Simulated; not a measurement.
Two isomers of C2H9AsSi: A = `C[AsH]C[SiH3]`, B = `C[SiH2]C[AsH2]`.

Calculated with an electronic-structure code (gas phase, PBE0-D4/def2-TZVP geometries, no zero-point term in ΔE). CBS: MP2 limit from def2 TZ/QZ plus the TZ coupled-cluster correction, frozen cores. DFT in def2-TZVPP. B3LYP here is the variant with VWN-RPA as its local correlation; programs differ in this. For As outer-core shells are correlated without core-valence functions, which leaves a few kJ/mol of doubt a bond. Scalar relativity is left out up to krypton. Each species was taken in one conformer, which may not be the lowest.

(1) Which is lower in electronic energy at CCSD(T)/CBS, and by how much? (Estimate.)

(2) Give E(B) − E(A) in kJ/mol with CCSD(T)/def2-TZVPP, B3LYP-D4, PBE0-D4, r2SCAN-D4, CCSD/def2-TZVPP, HF/def2-TZVPP, MP2/def2-TZVPP. (Best estimate.)

Largest T1 diagnostic: 0.011.

Answers

(1) Computed: B, by 25.6 kJ/mol.

(2) Computed: CCSD(T)/def2-TZVPP -23.3, B3LYP-D4 -26.8, PBE0-D4 -28.3, r2SCAN-D4 -28.8, CCSD/def2-TZVPP -23.9, HF/def2-TZVPP -24.0, MP2/def2-TZVPP -22.0. None reverses the order clearly.

Wall-clock times of runs on species here (13 atoms): PBE0-D4/def2-TZVPP single point (2 runs), 3.4 to 6 s each; CCSD(T)/def2-TZVPP single point (2 runs), 4 to 4.1 min each. They ran on 4 threads of Arm Neoverse V2 or virtual AMD Turin. The hosts were shared, so the times are rough. The program was a development build.
